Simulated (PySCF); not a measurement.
Level of theory: B3LYP-D3(BJ)/def2-TZVP // B3LYP-D3(BJ)/def2-SVP (PySCF). All species are isolated molecules in the gas phase. One relaxed conformer stands for a flexible species; it need not be the lowest. B3LYP has the VWN-RPA correlation part, as in Gaussian. 

Reference species (SMILES): `c12ccc(nc2cccc1)B` (neutral, multiplicity 1).

```
Item                      Value
----------------------  -------
HOMO–LUMO gap           4.08 eV
S1 oscillator strength    0.001
```

Changed species: `Bc1cccc2ncccc12`.

### Question
Predict the effect on the HOMO–LUMO gap and S1 oscillator strength.

### Answer
the HOMO–LUMO gap rises by 0.27 eV, to 4.35 eV; the S1 oscillator strength stays essentially unchanged.
